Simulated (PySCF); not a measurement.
Species: C6H10FN3.
Geometry (GFN2-xTB, Å), atoms numbered from 1 in this order:
```
atom  x, y, z in Å
C1    -1.4016    1.2290   -0.5195
C2    -0.6435    0.0130    0.0051
C3    -0.9472   -0.2109    1.4887
C4    -0.9863   -1.2308   -0.8189
N5     0.7831    0.2827   -0.1384
N6     1.2599    1.4140   -0.6478
N7     2.5357    1.3782   -0.6530
C8     2.9601    0.2080   -0.1414
C9     1.8335   -0.5025    0.1920
F10    1.6830   -1.7102    0.7296
H11   -2.4706    1.0596   -0.4274
H12   -1.1572    1.4073   -1.5627
H13   -1.1317    2.1165    0.0453
H14   -0.4196   -1.0816    1.8709
H15   -0.6522    0.6606    2.0696
H16   -2.0133   -0.3711    1.6230
H17   -2.0537   -1.4242   -0.7606
H18   -0.4589   -2.1066   -0.4479
H19   -0.7192   -1.0772   -1.8626
H20    3.9944   -0.0430   -0.0470
```

Definitions: NICS(0) = −σiso at the ring centroid; NICS(1) = −σiso and NICS(1)zz = −σzz at ±1 Å along the ring normal z. Level: GIAO PBE0/pcSseg-1 (PySCF, non-relativistic, gas phase) on the GFN2-xTB geometry, one conformer.

Ring bond lengths (Å), with Mayer bond orders in brackets: N5–N6 1.329 (1.16), N6–N7 1.276 (1.48), N7–C8 1.346 (1.33), C8–C9 1.373 (1.45), C9–N5 1.352 (1.17).

Q: What do the NICS probes read (ppm)?

A: 
```csv
ring,type,NICS(0),"NICS(1), two faces","NICS(1)zz, two faces",rms pucker (Å),"centre to ring atoms, mean (Å)"
N5–N6–N7–C8–C9,5-membered ring with 3 N; formal bonds all aromatic,-12.7,-12.1 / -12.1,-28.8 / -28.9,0.00,1.14
```

Q: What do they say, and how far can they be read as aromaticity?

A: 
- N5–N6–N7–C8–C9: mean NICS(1)zz -28.8 ppm, shielded. The ring is flat and has no four-coordinate atom; by the NICS criterion it is aromatic.

Q: What does the geometric index give? HOMA = 1 − mean of α(R − Ropt)² over the ring bonds, with Krygowski's 1993 parameters (CC: Ropt 1.388 Å, α 257.7 Å⁻²; CN: Ropt 1.334 Å, α 93.52 Å⁻²; NN: Ropt 1.309 Å, α 130.33 Å⁻²).

A: 
- N5–N6–N7–C8–C9: HOMA 0.94; the largest term is that of N6–N7, α(R − Ropt)² = 0.14. The geometric and the magnetic index point the same way.

Q: Give the inner angles of the rings and the Hirshfeld charges of the ring atoms.

A: 
- N5–N6–N7–C8–C9: N5 108.0° (+0.038 e), N6 109.6° (-0.061 e), N7 109.8° (-0.144 e), C8 106.5° (-0.064 e), C9 106.1° (+0.114 e); sum 540.0° against 540° for a flat convex ring.

The PBE0/pcSseg-1 NMR shielding run behind this (20 atoms in its input) took 2.1 min of wall time on one thread (processor not recorded).
